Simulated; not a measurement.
Species: CF$_{2}$, SMILES `F[C]F` (charge 0, multiplicity 3).

Problem. Give a relaxed geometry from the program with PBE0-D3(BJ)/def2-TZVP.

Solution. The relaxation ends at a bent geometry with two equal C–F bonds. This is the triplet, an excited state; the ground state of CF$_{2}$ is a singlet.
Z-matrix (Å, degrees):
```
C
F 1 1.3085
F 1 1.3085 2 119.50
```
